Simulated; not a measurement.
Values are calculated unless marked as measured or tabulated.
Hg2+, 78 electrons, occupied as [Kr] 4d10 4f14 5s1.5 5p6 5d10 5f0.5 (fractional occupations, a model configuration).

Level of theory: Dirac Kohn-Sham, XLYP, spin-unpolarised, spherical densities, point nucleus; open shells fill j = l - 1/2 first (a radial shooting solver on a logarithmic mesh with Libxc functionals).

Energy parts (hartree):
| part | energy |
|---|---|
| total | -19660.6891 |
| kinetic | 22693.1522 |
| electron-nucleus | -49538.4816 |
| Hartree | 7559.6249 |
| exchange-correlation | -374.9846 |

Orbitals (lengths in bohr, moments of r in powers of bohr; <r^-3> diverges for s and p1/2; r(max) is where P^2 peaks):
orbital	occ.	eigenvalue (hartree)	r(max)	<r^-3>	<r^2>
1s1/2	2	-3053.434	0.01021	-	0.0003805
2s1/2	2	-541.5030	0.05934	-	0.005736
2p1/2	2	-519.5042	0.04361	-	0.004053
2p3/2	4	-447.8837	0.05110	21440	0.005239
3s1/2	2	-129.2107	0.1670	-	0.03723
3p1/2	2	-119.3216	0.1558	-	0.03391
3p3/2	4	-103.4579	0.1709	5011	0.04031
3d3/2	4	-87.12003	0.1330	876.6	0.03085
3d5/2	6	-83.72176	0.1372	723.3	0.03259
4s1/2	2	-29.14954	0.3761	-	0.1799
4p1/2	2	-24.91328	0.3741	-	0.1832
4p3/2	4	-21.08129	0.4052	1214	0.2154
4d3/2	4	-14.16727	0.3975	191.3	0.2263
4d5/2	6	-13.45296	0.4071	154.2	0.2376
5s1/2	1.5	-5.25944	0.8270	-	0.9066
4f5/2	6	-4.55405	0.3641	32.75	0.2762
4f7/2	8	-4.39966	0.3687	31.09	0.2840
5p1/2	2	-3.85544	0.8711	-	1.055
5p3/2	4	-3.17256	0.9494	212.7	1.271
5d3/2	4	-1.27089	1.128	20.68	2.211
5d5/2	6	-1.19595	1.162	16.15	2.375
6s1/2	0	-0.97206	2.044	-	6.032
6p1/2	0	-0.69094	2.396	-	8.533
6p3/2	0	-0.62222	2.644	21.55	10.16
6d3/2	0	-0.32980	3.957	1.656	23.25
6d5/2	0	-0.32363	4.055	1.378	24.21
5f5/2	0.5	-0.20506	5.070	0.04614	38.28
5f7/2	0	-0.20490	5.079	0.04496	38.40

The highest occupied level is 5f5/2 at -5.580 eV. The configuration is held as typed, so some empty levels lie below it. Summed over all electrons, <r^2> = 59.30 bohr^2, which gives a Langevin (diamagnetic) susceptibility term of -47 x 10^-6 cm^3/mol. The density falls to 0.001 e/bohr^3 at r = 3.56 bohr.

Run time: the calculation behind this took 0.25 s of wall time on one thread (processor not recorded).
